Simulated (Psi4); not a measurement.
IIn (SMILES [In][I]), singlet, at a GFN2-xTB geometry (such geometries of metal compounds can be far from the true shape) (core potentials on I, In).

Here is a job for Psi4.
```
memory 2 GB

molecule mol {
0 1
  In   -0.000000   -0.000000   -1.449299
  I     0.000000    0.000000    1.339918
symmetry c1
}

set basis def2-svp
set reference rks
set puream true
set save_jk true
set tdscf_states [5]
set tdscf_tda false
set d_convergence 1e-8

energy('td-b3lyp')
print_variables()
```

What is the computed lowest excitation energy found (B3LYP/def2-SVP, TDDFT in Psi4 1.11)?

3.70 eV

Give the dipole moment at the level B3LYP/def2-SVP, TDDFT.

3.47 D

Predict the excitation energies found from B3LYP/def2-SVP, TDDFT.

3.70, 3.72, 3.72, 3.78, 3.78 eV

Predict the total energy from B3LYP/def2-SVP, TDDFT.

-488.0802 Eh

Give the number of basis functions at the level B3LYP/def2-SVP, TDDFT.

52

What is the computed nuclear repulsion energy (B3LYP/def2-SVP, TDDFT)?

99.6043 Eh
